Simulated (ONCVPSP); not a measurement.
# LDA (Perdew-Zunger) ONCV dataset for Pd, scalar-relativistic all-electron reference.

The input file (ONCVPSP 4.0.1):

```
# ATOM AND REFERENCE CONFIGURATION
# atsym  z   nc   nv     iexc    psfile
  Pd 46.00    6    3        3      upf
#
#   n    l    f
    1    0    2.00
    2    0    2.00
    2    1    6.00
    3    0    2.00
    3    1    6.00
    3    2   10.00
    4    0    2.00
    4    1    6.00
    4    2   10.00
#
# PSEUDOPOTENTIAL AND OPTIMIZATION
# lmax
    2
#
#   l,   rc,      ep,       ncon, nbas, qcut
    0    0.90    0.00    5   10    7.30
    1    1.45    0.00    4    8   11.70
    2    1.80    0.00    3    7    9.50
#
# LOCAL POTENTIAL
# lloc, lpopt,  rc(5),   dvloc0
    4    5    0.85    4.00
#
# VANDERBILT-KLEINMAN-BYLANDER PROJECTORs
# l, nproj, debl
    0    2    3.80
    1    3    2.20
    2    2    0.40
#
# MODEL CORE CHARGE
# icmod, fcfact, rcfact
    2    0.40    0.70
#
# LOG DERIVATIVE ANALYSIS
# epsh1, epsh2, depsh
   -5.00    5.00    0.04
#
# OUTPUT GRID
# rlmax, drl
    6.00    0.01
#
# TEST CONFIGURATIONS
# ncnf
    4
# nvcnf
#   n    l    f
    3
    4    0    2.00
    4    1    6.00
    4    2    9.00
#
    3
    4    0    2.00
    4    1    6.00
    4    2    8.00
#
    3
    4    0    2.00
    4    1    6.00
    4    2    7.00
#
    3
    4    0    2.00
    4    1    6.00
    4    2    6.00
#
```

Command:

```bash
oncvpsp.x < Pd.dat > Pd.out
```

Output (shortened: citation, most of the input echo, consistency checks and plot data are left out):

```
ONCVPSP  (Optimized Norm-Conservinng Vanderbilt PSeudopotential)
scalar-relativistic version 4.0.1

#   n    l    f        energy (Ha)
    1    0    2.00    -8.8697424E+02
    2    0    2.00    -1.2953217E+02
    2    1    6.00    -1.1621125E+02
    3    0    2.00    -2.3335015E+01
    3    1    6.00    -1.8956366E+01
    3    2   10.00    -1.1978971E+01
    4    0    2.00    -3.1398089E+00
    4    1    6.00    -1.8875712E+00
    4    2   10.00    -1.5845960E-01

Reference configufation results
  iterations    33
  all-electron total energy (Ha)   -5.04113106D+03

Begin loop to  construct optimized pseudo wave functions
and semi-local pseudopoentials for all angular momenta

   Wellstate for l =  0  n =  6
     eigenvalue =   0.6602
     asymptotic potential =   1.1602
     half-point radius =  5.0461

Calculating optimized projector #   1

 for l=   0

    Fraction of norm inside rc  0.475248
    Optimizing pswf for qcut=   7.31 a_B^-1,  ecut=  26.72 Ha
    Residual kinetic energy error=  1.60D-02 Ha

    Energy error per electron        Cutoff
         Ha          eV             Ha
         0.01000     0.27211       29.21
         0.00100     0.02721       96.29
         0.00010     0.00272      242.15
         0.00001     0.00027      294.05

Calculating optimized projector #   2

 for l=   0

    Fraction of norm inside rc  0.023963
    Optimizing pswf for qcut=   7.31 a_B^-1,  ecut=  26.72 Ha
    Residual kinetic energy error=  3.25D-03 Ha

    Energy error per electron        Cutoff
         Ha          eV             Ha
         0.01000     0.27211       20.84
         0.00100     0.02721       83.03
         0.00010     0.00272      402.65
         0.00001     0.00027      468.84

   Wellstate for l =  1  n =  5
     eigenvalue =   0.3124
     asymptotic potential =   0.8124
     half-point radius =  3.5557

   Wellstate for l =  1  n =  6
     eigenvalue =   2.5124
     asymptotic potential =   3.0124
     half-point radius =  2.9493

Calculating optimized projector #   1

 for l=   1

    Fraction of norm inside rc  0.861678
    Optimizing pswf for qcut=  11.71 a_B^-1,  ecut=  68.57 Ha
    Residual kinetic energy error=  2.25D-08 Ha

    Energy error per electron        Cutoff
         Ha          eV             Ha
         0.01000     0.27211       23.99
         0.00100     0.02721       36.50
         0.00010     0.00272       45.34
         0.00001     0.00027       51.86

Calculating optimized projector #   2

 for l=   1

    Fraction of norm inside rc  0.058577
    Optimizing pswf for qcut=  11.71 a_B^-1,  ecut=  68.57 Ha
    Residual kinetic energy error=  3.49D-09 Ha

    Energy error per electron        Cutoff
         Ha          eV             Ha
         0.01000     0.27211       11.27
         0.00100     0.02721       30.80
         0.00010     0.00272       41.74
         0.00001     0.00027       50.05

Calculating optimized projector #   3

 for l=   1

    Fraction of norm inside rc  0.080522
    Optimizing pswf for qcut=  11.71 a_B^-1,  ecut=  68.57 Ha
    Residual kinetic energy error=  1.74D-08 Ha

    Energy error per electron        Cutoff
         Ha          eV             Ha
         0.01000     0.27211       14.45
         0.00100     0.02721       36.56
         0.00010     0.00272       46.73
         0.00001     0.00027       54.39

   Wellstate for l =  2  n =  5
     eigenvalue =   0.2415
     asymptotic potential =   0.7415
     half-point radius =  8.3929

Calculating optimized projector #   1

 for l=   2

    Fraction of norm inside rc  0.695376
    Optimizing pswf for qcut=   9.49 a_B^-1,  ecut=  45.01 Ha
    Residual kinetic energy error=  2.22D-08 Ha

    Energy error per electron        Cutoff
         Ha          eV             Ha
         0.01000     0.27211       21.27
         0.00100     0.02721       27.10
         0.00010     0.00272       32.09
         0.00001     0.00027       36.39

Calculating optimized projector #   2

 for l=   2

    Fraction of norm inside rc  0.059494
    Optimizing pswf for qcut=   9.49 a_B^-1,  ecut=  45.01 Ha
    Residual kinetic energy error=  1.57D-09 Ha

    Energy error per electron        Cutoff
         Ha          eV             Ha
         0.01000     0.27211       15.19
         0.00100     0.02721       22.18
         0.00010     0.00272       28.22
         0.00001     0.00027       32.96

Construct Vanderbilt / Kleinmman-Bylander projectors

B matrix Hermiticity error, ll=   0
   1   2   -4.5335E-04

  Orthonormal projector coefficients  4.3904E+01  9.6218E+00

B matrix Hermiticity error, ll=   1
   1   2    2.8180E-04
   1   3   -6.3853E-04
   2   3    1.2394E-04

  Orthonormal projector coefficients  1.6520E+01  3.4779E+00  2.9263E-01

B matrix Hermiticity error, ll=   2
   1   2    2.4945E-05

  Orthonormal projector coefficients -5.0604E+00  3.6078E+00

Model core correction analysis
  based on d2Exc/dn_idn_j

d2excae - all-electron derivatives

   -3.093446D-02   -2.798921D-02   -1.646368D-02
   -2.798916D-02   -2.634677D-02   -1.713890D-02
   -1.646345D-02   -1.713875D-02   -1.657718D-02

d2excps - pseudofunction derivatives with no core correction

   -3.841649D-02   -3.397389D-02   -1.900923D-02
   -3.397403D-02   -3.100129D-02   -1.906728D-02
   -1.900918D-02   -1.906721D-02   -1.762095D-02

rms 2nd derivative error    4.355943E-03

amplitude prefactor, scale prefactor
   15.5148    1.1132

d2excps - pseudofunction derivatives with core correction

   -3.234122D-02   -2.888465D-02   -1.729407D-02
   -2.888464D-02   -2.670123D-02   -1.764896D-02
   -1.729386D-02   -1.764881D-02   -1.712068D-02

rms 2nd derivative error    8.098814E-04

Pseudoatom total energy -127.879744

Diagnostic tests using Vanderbilt-Kleinman-Bylander pseudopotentials
  1 or more projectors used as specified by nproj input data

   l    rcore       rmatch      e in        delta e   norm test  slope test

   0   0.9052899   0.9327764  -3.1398089  -0.0000875   1.0002005   1.0003074
   0   0.9052899   0.9327764   0.6601911   0.0000144   1.0007341   1.0007341

   1   1.4522057   1.4962978  -1.8875712  -0.0000026   1.0001774   1.0001906
   1   1.4522057   1.4962978   0.3124288   0.0000218   1.0003786   1.0003786
   1   1.4522057   1.4962978   2.5124288   0.0001008   1.0003912   1.0003912

   2   1.8011730   1.8558606  -0.1584596  -0.0000202   1.0000995   1.0000583
   2   1.8011730   1.8558606   0.2415404  -0.0000349   1.0001843   1.0001843

 Testing for bound ghosts
   n   l    E NL Schr. Eq   E Basis Diag.   E Cutoff

   1   0       -3.139896       -3.137265    544.37

   2   1       -1.887574       -1.887549    187.85

   3   2       -0.158480       -0.155801     79.60

 Testing for highly-localized positive-energy ghosts
       l    <radius>/rc     E Basis Diag.   E Cutoff

       0        0.455537        6.099416    544.37  WARNING - GHOST(+)

Test configuration 0

   n   l     f        eae           eps        diff
   1   0  2.0000 -886.97424273
   2   0  2.0000 -129.53216854
   2   1  6.0000 -116.21125464
   3   0  2.0000  -23.33501540
   3   1  6.0000  -18.95636557
   3   2 10.0000  -11.97897116
   4   0  2.0000   -3.13980894   -3.13989647   -8.75D-05
   4   1  6.0000   -1.88757120   -1.88757379   -2.58D-06
   4   2 10.0000   -0.15845960   -0.15847981   -2.02D-05

    Total energies and differences
      AE_ref= -5.04113106D+03  AE_tst= -5.04113106D+03  dif=  0.00D+00
      PS_ref= -1.27879744D+02  PS_tst= -1.27879744D+02  dif= -5.68D-14
      PSP excitation error=  5.68D-14

Test configuration 1

   n   l     f        eae           eps        diff
   1   0  2.0000 -887.39141086
   2   0  2.0000 -129.95146750
   2   1  6.0000 -116.63032753
   3   0  2.0000  -23.75467243
   3   1  6.0000  -19.37601906
   3   2 10.0000  -12.39871679
   4   0  2.0000   -3.55688299   -3.55685515    2.78D-05
   4   1  6.0000   -2.30167213   -2.30159604    7.61D-05
   4   2  9.0000   -0.54709911   -0.54713504   -3.59D-05

    Total energies and differences
      AE_ref= -5.04113106D+03  AE_tst= -5.04078603D+03  dif=  3.45D-01
      PS_ref= -1.27879744D+02  PS_tst= -1.27534677D+02  dif=  3.45D-01
      PSP excitation error= -3.32D-05

Test configuration 2

   n   l     f        eae           eps        diff
   1   0  2.0000 -887.90761166
   2   0  2.0000 -130.47182032
   2   1  6.0000 -117.15034502
   3   0  2.0000  -24.27259586
   3   1  6.0000  -19.89393831
   3   2 10.0000  -12.91715561
   4   0  2.0000   -4.06253756   -4.06216332    3.74D-04
   4   1  6.0000   -2.80129164   -2.80103823    2.53D-04
   4   2  8.0000   -1.01339080   -1.01327516    1.16D-04

    Total energies and differences
      AE_ref= -5.04113106D+03  AE_tst= -5.04001132D+03  dif=  1.12D+00
      PS_ref= -1.27879744D+02  PS_tst= -1.26759926D+02  dif=  1.12D+00
      PSP excitation error= -7.42D-05

Test configuration 3

psatom: WARNING lschvkbb convergence error n,l,iter=   3   2   3
ea(ii),et,emin,emax -1.584798E-01 -1.743278E-01 -1.743278E-01 -1.743278E-01
run_config: WARNING for fully non-local PS atom, stg. 1
 WARNING no output for configuration 4

Test configuration 4

psatom: WARNING lschvkbb convergence error n,l,iter=   3   2   3
ea(ii),et,emin,emax -1.584798E-01 -1.743278E-01 -1.743278E-01 -1.743278E-01
run_config: WARNING for fully non-local PS atom, stg. 1
 WARNING no output for configuration 5
```

The run took about 3.2 s on one core of a shared server CPU.
